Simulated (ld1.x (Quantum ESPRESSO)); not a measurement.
## Cm, PAW: configuration errors across variants

```json
{"Element": "Cm", "Generator": "ld1.x (Quantum ESPRESSO) 7.5", "Type": "PAW", "Functional": "PBE", "Relativity": "fully relativistic", "Frozen core": "[Xe] 4f14 5d10", "Valence charge": "18", "Reference configuration": "5f7 6s2 6p6 6d1 7s0 7p0 (charge +2)", "Partial waves": "6s (bound): rcut 1.95, rcutus 2.10 bohr; 7s (bound, empty): rcut 1.95, rcutus 2.10 bohr; 6p (bound): rcut 2.10, rcutus 2.40 bohr; 7p (bound, empty): rcut 2.10, rcutus 2.40 bohr; 6d (bound): rcut 3.25, rcutus 3.65 bohr; 6d channel at 0.35 Ry: rcut 3.25, rcutus 3.65 bohr; 5f (bound): rcut 1.70, rcutus 1.85 bohr; 5f channel at -1.2 Ry: rcut 1.70, rcutus 1.85 bohr", "Local potential": "all-electron potential smoothed inside 2.10 bohr (lloc = -1)", "Core correction": "Bessel-smoothed model core inside 0.90 bohr", "Augmentation charge": "BESSEL, radius 1.50 bohr"}
```

Open shells are filled in proportion to 2j + 1 (rel_dist='average').

All-electron excitation energies from the reference (eV): (1) 5f7 6s2 6p6 6d1 7s2 7p0 -19.988; (2) 5f7 6s2 6p6 6d1 7s1 7p0 -12.835; (3) 5f7 6s2 6p6 6d0 7s0 7p0 18.715; (4) 5f7 6s2 6p6 6d1 7s1 7p1 -16.520; (5) 5f7 6s1 6p6 6d1 7s2 7p0 41.069; (6) 5f8 6s2 6p6 6d0 7s1 7p0 -16.725; (7) 5f7 6s2 6p6 6d2 7s1 7p0 -17.427.

Tests that are not counted but printed errors over 1 eV. “waves 6p (bound): rcut 2.10, rcutus 2.68 bohr; 7p (bound): rcut 2.10, rcutus 2.68 bohr”: 5f7 6s1 6p6 6d1 7s2 7p0 (solver errors, printed error -2306 eV).

3 further variants failed, have other tests or too few solved ones, and are left out.

Errors AE − PS in meV (a dash: test not solved or not reliable):

```csv
change,(1),(2),(3),(4),(5),(6),(7),bound ghosts
base,+1.9,+0.4,-3.2,+2.8,-6.8,-109,+5.0,not determined
"wave 6d channel at 0.35 Ry: rcut 3.25, rcutus 3.65 bohr becomes 6d channel at -0.94 Ry: rcut 3.25, rcutus 3.65 bohr",-0.4,-0.2,-3.2,+1.3,-9.0,-109,-2.7,not determined
"waves 6p (bound): rcut 2.10, rcutus 2.68 bohr; 7p (bound): rcut 2.10, rcutus 2.68 bohr",+1.6,+0.3,-2.1,+3.7,–,–,–,not determined
core correction Bessel-smoothed model core inside 1.86 bohr,+2.1,+0.5,-5.8,+2.6,-7.5,-104,+5.1,not determined
"waves 6d (bound): rcut 3.25, rcutus 4.62 bohr; 6d channel at 0.35 Ry: rcut 3.25, rcutus 4.62 bohr",+20,+9.5,-129,+26,-33,-764,+21,not determined
local potential all-electron potential smoothed inside 1.85 bohr (lloc = -2),+10,+3.2,+14,+4.4,-2.7,-28,+9.7,not determined
```

Q: Give the same row for: augmentation GAUSS, radius 1.95 bohr.

A: -3.9, -1.3, -6.9, +0.6, -12, -96, +4.4; bound ghosts: not determined.

Cost: 7 timed runs behind this took 4.4 to 5 s of wall time each (median 4.5 s), on one thread (processor not recorded).
